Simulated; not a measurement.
Reactions of C3H9AlF2Si, SMILES `C[Si](C)(C)[Al]([F])[F]`.

Computed with an electronic-structure code on PBE0-D4/def2-TZVP structures; ΔE is electronic, products minus reactants. CCSD(T)/CBS adds triple-zeta CCSD(T) − MP2 to the extrapolated MP2 energy (def2 sets, frozen cores). This one scheme is used for every species, atoms too. Functionals use def2-TZVPP. No spin–orbit coupling; open shells (•) take unrestricted orbitals. Spin–orbit coupling would lower the free atoms: a little for Al, C, F, Si. For Br, Li outer-core shells are correlated without core-valence functions, so the limit isn't a true one: a few kJ/mol of doubt a bond, and 10 to 20 or more in all where bonds break to atoms. Scalar relativity is left out up to krypton. One conformer a species, not always the lowest. Close contacts that the SMILES don't draw, and that count in the energies: Cl···Al 2.55 Å in `C[O][AlH][CH2]Cl`.

```tsv
reaction	CCSD(T)/CBS(def2) (kJ/mol)
`C[Si](C)(C)[Al]([F])[F]` + `C[O][AlH][CH2]Cl` → `C[Si](C)(C)[Al]([F])[Cl]` + `C[O][AlH][CH2]F`	76
`C[Si](C)(C)[Al]([F])[F]` + ethanol → `CC[O][Al]([F])[F]` + trimethylsilane	?
`C[Si](C)(C)[Al]([F])[F]` + `NN` → `C[Si](C)(C)NN` + `[F][AlH][F]`	-51
`C[Si](C)(C)[Al]([F])[F]` + HBr → `[F][Al]([F])[Br]` + trimethylsilane	?
`C[Si](C)(C)[Al]([F])[F]` + HCl → `[F][Al]([F])[Cl]` + trimethylsilane	-149
`C[Si](C)(C)[Al]([F])[F]` + H–F → `C[Si](C)(C)F` + `[F][AlH][F]`	-151
`C[Si](C)(C)[Al]([F])[F]` + `FC(F)(F)C1=CC(C(F)(F)F)=[O+][Al-]([F])([Cl])[O]1` → `FC(F)(F)C1=CC(C(F)(F)F)=[O+][Al-]([F])([F])[O]1` + `C[Si](C)(C)[Al]([F])[Cl]`	-3
`C[Si](C)(C)[Al]([F])[F]` + H₂ → trimethylsilane + `[F][AlH][F]`	?
`C[Si](C)(C)[Al]([F])[F]` → Al• + 3 C• + 2 F• + 9 H• + Si•	6214
`C[Si](C)(C)[Al]([F])[F]` + `[Li][OH]` → `[Li][O][Si](C)(C)C` + `[F][AlH][F]`	-138
```

(1) Fill in the missing values. (An estimate is asked.)

Largest T1 diagnostic: 0.018, for Al•.

## Answers

(1) The program gave: `C[Si](C)(C)[Al]([F])[F]` + ethanol → `CC[O][Al]([F])[F]` + trimethylsilane: -125.3 kJ/mol; `C[Si](C)(C)[Al]([F])[F]` + HBr → `[F][Al]([F])[Br]` + trimethylsilane: -149.6 kJ/mol; `C[Si](C)(C)[Al]([F])[F]` + H₂ → trimethylsilane + `[F][AlH][F]`: -18.4 kJ/mol.

Wall times of runs on species here (2 to 18 atoms): PBE0-D4/def2-TZVPP single point (21 runs), 0.05 to 8.1 s each on 2 to 11 threads, plus one NVIDIA H100 GPU for 5 of the runs; CCSD(T)/def2-TZVPP single point (21 runs), 0.1 s to 4.2 min each on 2 to 11 threads, plus one NVIDIA H100 GPU for 6 of the runs; PBE0-D4/def2-TZVP relaxation (21 runs), 0.15 to 62 s each on 2 to 11 threads, plus one NVIDIA H100 GPU for 5 of the runs; PBE0-D4/def2-TZVP vibrational analysis (16 runs), 0.15 s to 4.1 min each on 2 to 4 threads, plus one NVIDIA H100 GPU for 3 of the runs. They ran on various AMD EPYC and Arm Neoverse processors (where recorded). Some hosts and some GPUs were shared, and the program was a development build.
